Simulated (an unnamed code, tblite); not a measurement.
Cost and result up the ladder for AlMe2I (C₂H₆AlI) (10 atoms). Charge 0, multiplicity 1. Geometry: PBE-D4/def2-SVP.

```xyz
10

Al    0.4889   -0.1321    0.3274
C    -0.5894   -1.6231   -0.3471
H    -0.5523   -1.6516   -1.4580
H    -1.6577   -1.4918   -0.0704
H    -0.2506   -2.6079    0.0303
C     0.0866    1.7590    0.0074
H    -0.8576    2.0417    0.5222
H    -0.0749    1.9497   -1.0754
H     0.8851    2.4379    0.3660
I     2.5221   -0.6817    1.6976
```

The unnamed code on 2 threads of AMD EPYC 7R13 on a shared host; xTB runs through tblite on one thread. Times are rough, summed over both states, and most runs start from the orbitals of an earlier one. PBE0-D4/def2-TZVP serves as the yardstick here, not as an exact answer. The other state is a doublet.

In the def2 sets I takes a core potential; there is no spin–orbit coupling. The xTB rows come from tblite.

Raw xTB energies of ions are shifted by several eV.

```json
{"level": "PBE0-D4/def2-TZVP (with forces)", "functions": "185", "vertical IE (eV)": "9.25", "difference from PBE0-D4/def2-TZVP (eV)": "0.00"}
{"level": "GFN2-xTB", "functions": "32", "vertical IE (eV)": "13.46", "difference from PBE0-D4/def2-TZVP (eV)": "4.21"}
{"level": "r2SCAN-D4/def2-TZVP", "functions": "185", "vertical IE (eV)": "9.08", "difference from PBE0-D4/def2-TZVP (eV)": "-0.17"}
{"level": "GFN1-xTB", "functions": "38", "vertical IE (eV)": "13.79", "difference from PBE0-D4/def2-TZVP (eV)": "4.54"}
{"level": "PBE-D4/def2-TZVP", "functions": "185", "vertical IE (eV)": "8.91", "difference from PBE0-D4/def2-TZVP (eV)": "-0.34"}
```

(1) Estimate how long each takes.

Results:

(1) PBE-D4/def2-TZVP 6.4 s; PBE0-D4/def2-TZVP (with forces) 12 s; r2SCAN-D4/def2-TZVP 13 s. On shared hardware such times vary by a factor of up to 3.

Wall times with 10 atoms in the input: PBE-D4/def2-TZVP single point in the unnamed code (2 runs), 2 to 4.5 s each on 2 threads; PBE0-D4/def2-TZVP single point in the unnamed code (2 runs), 4.6 to 7.5 s each on 2 threads; r2SCAN-D4/def2-TZVP single point in the unnamed code (2 runs), 3.9 to 9.5 s each on 2 threads. They ran on AMD EPYC 7R13. The machines were shared with other jobs. The unnamed code was a development build.
